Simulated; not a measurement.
Values are calculated unless marked as measured or tabulated.
Sg IV, 103 electrons, occupied as [Rn] 5f14 6d3 (the NIST ground configuration). Level of theory: scalar-relativistic Kohn-Sham, PBE, spin-polarised, spherical densities, finite nucleus; open shells are filled with parallel spins first (spin-orbit coupling, left out, can overturn this in heavy ions); Fermi nuclear charge, rms radius 5.97 fm (estimated from 0.836 A^(1/3) + 0.57 fm) (a radial shooting solver on a logarithmic mesh with Libxc functionals).

Unscreened Slater integrals over Kohn-Sham orbitals (eV). They are taken over the spin-up orbitals.

F0(6d,6d): 12.463
F2(6d,6d): 6.7094
F4(6d,6d): 4.4983
F0(6d,5f): 15.483
F2(6d,5f): 4.6428
F4(6d,5f): 2.3346
G1(6d,5f): 1.9165
G3(6d,5f): 1.5970
G5(6d,5f): 1.2508
F0(6d,6p): 14.353
F2(6d,6p): 6.9785
G1(6d,6p): 7.7272
G3(6d,6p): 4.8643
F0(6d,6s): 15.067
G2(6d,6s): 3.5625
F0(5f,5f): 28.579
F2(5f,5f): 14.375
F4(5f,5f): 9.4864
F6(5f,5f): 7.0085
F0(5f,6p): 20.905
F2(5f,6p): 8.6477
G2(5f,6p): 4.7673
G4(5f,6p): 3.6593
F0(5f,6s): 24.673
G3(5f,6s): 6.9964
F0(6p,6p): 17.977
F2(6p,6p): 9.8653
F0(6p,6s): 19.779
G1(6p,6s): 11.816
F0(6s,6s): 22.597

Derived for the open shells (J is the average intra-shell exchange parameter used in DFT+U). 6d: Racah B = F2/49 - 5 F4/441 = 0.08593 eV, C = 35 F4/441 = 0.3570 eV, C/B = 4.15, F4/F2 = 0.670, J = (F2 + F4)/14 = 0.8005 eV.

Cost: the calculation behind this took 0.34 s of wall time on one thread (processor not recorded).
